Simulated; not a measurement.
Reactions of CH6AlFOSi (`[OH][Al]([F])[CH2][SiH3]`).

Calculated with an electronic-structure code (gas phase, PBE0-D4/def2-TZVP geometries, no zero-point term in ΔE). CBS: MP2 limit from def2 TZ/QZ plus the TZ coupled-cluster correction, frozen cores. This one scheme is used for every species. DFT in def2-TZVPP. For Ge outer-core shells are correlated without core-valence functions, which leaves a few kJ/mol of doubt a bond. Scalar relativity is left out up to krypton. Each species was taken in one conformer, which may not be the lowest. Close contacts that the SMILES don't draw, and that count in the energies: Cl···Al 2.59 Å in `[OH][Al]([F])[CH2]Cl`.

| reaction | CCSD(T)/CBS(def2) (kJ/mol) |
| --- | --- |
| `[OH][Al]([F])[CH2][SiH3]` + `CSCS` → `CSC([SiH3])S` + `[CH3][Al]([OH])[F]` | ? |
| `[OH][Al]([F])[CH2][SiH3]` + `[CH2]1[NH][GeH2]1` → `[SiH3][GeH]1[CH2][NH]1` + `[CH3][Al]([OH])[F]` | -22 |
| `[OH][Al]([F])[CH2][SiH3]` + `[F][Ge]([SH])([Cl])[Cl]` → `[F][Ge]([SiH3])([SH])[Cl]` + `[OH][Al]([F])[CH2]Cl` | 129 |
| `[OH][Al]([F])[CH2][SiH3]` + `BNC` → `BN(C)[SiH3]` + `[CH3][Al]([OH])[F]` | -28 |
| `[OH][Al]([F])[CH2][SiH3]` + `CN[SiH2]F` → `CN([SiH3])[SiH2]F` + `[CH3][Al]([OH])[F]` | -43 |
| `[OH][Al]([F])[CH2][SiH3]` + `CC` → `C[CH2][Al]([OH])[F]` + `C[SiH3]` | 25 |
| `[OH][Al]([F])[CH2][SiH3]` + `[AlH2][SiH2]O[SiH3]` → `[OH][Al]([F])[O][SiH3]` + `[AlH2][SiH2]C[SiH3]` | -55 |
| `[OH][Al]([F])[CH2][SiH3]` + `CB(N)[SiH3]` → `NB([SiH3])C[SiH3]` + `[CH3][Al]([OH])[F]` | 1 |
| `[OH][Al]([F])[CH2][SiH3]` + `B[SiH](F)F` → `B[Si](F)(F)[SiH3]` + `[CH3][Al]([OH])[F]` | ? |
| `[OH][Al]([F])[CH2][SiH3]` + `CO[SiH](C)N` → `[NH2][Al]([OH])[CH2][SiH3]` + `CO[SiH](C)F` | ? |

Question: Fill in the missing values. (Best estimate.)

Answer: the program gave: `[OH][Al]([F])[CH2][SiH3]` + `CSCS` → `CSC([SiH3])S` + `[CH3][Al]([OH])[F]`: +16.7 kJ/mol; `[OH][Al]([F])[CH2][SiH3]` + `B[SiH](F)F` → `B[Si](F)(F)[SiH3]` + `[CH3][Al]([OH])[F]`: +17.3 kJ/mol; `[OH][Al]([F])[CH2][SiH3]` + `CO[SiH](C)N` → `[NH2][Al]([OH])[CH2][SiH3]` + `CO[SiH](C)F`: +3.4 kJ/mol.

Largest T1 diagnostic: 0.013, for `[SiH3][GeH]1[CH2][NH]1`.

Wall-clock times of runs on species here (6 to 15 atoms): PBE0-D4/def2-TZVPP single point (26 runs), 0.65 to 6 s each on 2 to 4 threads, plus one NVIDIA H100 GPU for one of the runs; PBE0-D4/def2-TZVP relaxation (26 runs), 2.7 to 54 s each on 2 to 4 threads, plus one NVIDIA H100 GPU for one of the runs; PBE0-D4/def2-TZVP vibrational analysis (17 runs), 18 s to 3.9 min each on 2 to 4 threads; CCSD(T)/def2-TZVPP single point (26 runs), 3.7 s to 12 min each on 2 to 4 threads, plus one NVIDIA H100 GPU for 2 of the runs. They ran on various AMD EPYC, Arm Neoverse and Intel Xeon processors (where recorded). Some hosts and some GPUs were shared with other jobs. The program was a development build.
